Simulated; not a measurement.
Correlation energies from several functionals, in hartree. Species: No [Rn] 5f14 7s2; Yb [Xe] 4f14 6s2; Bh [Rn] 5f14 6d5 7s2; Cd2+ [Kr] 4d10; O4+ [He] 2s2. All-electron calculation, non-relativistic Kohn-Sham, exchange-only LDA, spin-polarised, spherical densities, point nucleus. Program: a radial shooting solver on a logarithmic mesh with Libxc functionals. Every spin shell is full or empty, so the densities are truly spherical. Functionals are evaluated on that one density, not self-consistently.

\begin{tabular}{lrrrrr}
functional & No & Yb & Bh & Cd2+ & O4+ \\ \hline
PW92 & -10.970 & -7.1067 & -11.537 & -4.4698 & -0.30716 \\
VWN5 & -11.012 & -7.1363 & -11.582 & -4.4897 & -0.30858 \\
PZ & -10.984 & -7.1103 & -11.548 & -4.4676 & -0.30660 \\
Wigner & -5.5265 & -3.7642 & -5.7063 & -2.4773 & -0.20641 \\
Chachiyo & -10.859 & -7.0247 & -11.419 & -4.4109 & -0.30123 \\
PBE & -6.6105 & -4.1235 & -6.9731 & -2.4879 & -0.10057 \\
PBEsol & -7.3586 & -4.6322 & -7.7572 & -2.8132 & -0.12458 \\
P86 & -7.4012 & -4.6498 & -7.8038 & -2.8120 & -0.12078 \\
PW91 & -7.0680 & -4.4314 & -7.4544 & -2.6886 & -0.11662 \\
AM05 & -10.390 & -6.6734 & -10.941 & -4.1637 & -0.26947 \\
revTPSS & -6.6570 & -4.1643 & -7.0163 & -2.5178 & -0.10708 \\
SCAN & -6.6880 & -4.1959 & -7.0485 & -2.4747 & -0.10270 \\
Tao-Mo & -6.4918 & -4.0248 & -6.8486 & -2.4028 & -0.079010 \\
\end{tabular}

Timing: 5 timed runs behind this needed 0.06 to 0.42 s of wall time each (median 0.31 s), on one thread (processor not recorded).
